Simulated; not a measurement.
Results of a calculation; reference values are marked as such.
All-electron atom: Fr X in [Xe] 4f14 5d10 (the NIST ground configuration).

Level of theory: Dirac Kohn-Sham, BLYP, spin-unpolarised, spherical densities, finite nucleus; Fermi nuclear charge, rms radius 5.6951 fm (a radial shooting solver on a logarithmic mesh with Libxc functionals).

Energy parts (Ry):
total: -48600.4049
kinetic: 57861.2566
electron-nucleus: -123333.7593
Hartree: 17732.5608
exchange-correlation: -860.4630

Orbitals (lengths in bohr, moments of r in powers of bohr; r(90%) holds 90 % of the orbital's charge):
orbital  occ.  eigenvalue (Ry)  r(90%)  small-component weight
1s1/2       2        -7440.318  0.0273                1.12e-01
2s1/2       2        -1367.058  0.0969                2.61e-02
2p1/2       2        -1317.053  0.0843                2.62e-02
2p3/2       4        -1103.193  0.0969                2.26e-02
3s1/2       2        -343.7146   0.236                8.87e-03
3p1/2       2        -320.8121   0.227                8.83e-03
3p3/2       4        -272.2863   0.251                7.78e-03
3d3/2       4        -234.9177   0.226                7.67e-03
3d5/2       6        -224.8030   0.233                7.40e-03
4s1/2       2        -89.69717   0.502                3.14e-03
4p1/2       2        -79.52500   0.507                3.04e-03
4p3/2       4        -67.23941   0.557                2.64e-03
4d3/2       4        -50.73133   0.571                2.43e-03
4d5/2       6        -48.44391   0.587                2.33e-03
4f5/2       6        -26.86029   0.616                1.99e-03
4f7/2       8        -26.29849   0.625                1.95e-03
5s1/2       2        -24.76091    1.06                9.42e-04
5p1/2       2        -20.99872    1.12                8.55e-04
5p3/2       4        -18.31834    1.23                7.27e-04
5d3/2       4        -12.79900    1.43                5.57e-04
5d5/2       6        -12.40712    1.47                5.31e-04

The highest occupied level is 5d5/2 at -168.81 eV. The electron density at the nucleus is 4.087e+06 e/bohr^3.

The calculation behind this took 0.16 s (wall time) on one thread (processor not recorded).
